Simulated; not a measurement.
Gas-phase electronic energies from the program, PBE0-D4/def2-TZVP geometries. CCSD(T)/CBS is the MP2 limit (def2-TZVPP, def2-QZVPP) plus CCSD(T) − MP2 in def2-TZVPP, frozen cores. This one scheme is used for every species. DFT in def2-TZVPP. Each species was taken in one conformer, which may not be the lowest.

`C[SiH]1CO1` + `[SiH3]S` → `[SiH3]S[SiH]1CO1` + CH₄  (ligand exchange at the Si–C bond)

| level | ΔE (kJ/mol) |
| --- | --- |
| PBE0 | -68.0 |
| HF/CBS(def2) | -61.2 |

**Question.** What does CCSD(T)/CBS give? (An estimate is asked.)

**Answer.** Computed: -71.2 kJ/mol. The listed levels differ from it by 3.2, 10.0 kJ/mol.

Largest T1 diagnostic among the species: 0.013.

In def2-TZVPP, CCSD(T) changes the Hartree–Fock value by −6.9 kJ/mol (the triples alone add −3.3 kJ/mol) and MP2 changes it by −13.0 kJ/mol. The D4 term adds −7.7 kJ/mol with B3LYP and −4.3 kJ/mol with PBE0; it sums over pairs of atoms, weighted by their polarisabilities, and B3LYP, whose exchange is more repulsive, gets the larger term.

B3LYP here is the variant with VWN-RPA as its local correlation; programs differ in this.

CCSD(T)/CBS has its own doubt, a few kJ/mol and more with outer-core shells, so smaller differences from it don't rank the levels.

Wall times of runs on species here (5 to 11 atoms): PBE0-D4/def2-TZVPP single point (4 runs), 0.25 to 3.1 s each; CCSD(T)/def2-TZVPP single point (4 runs), 0.55 s to 1.7 min each. They ran on 2 to 4 threads of Arm Neoverse V2 or Intel Xeon Platinum 8488C (where recorded). Some hosts were shared, and the program was a development build.
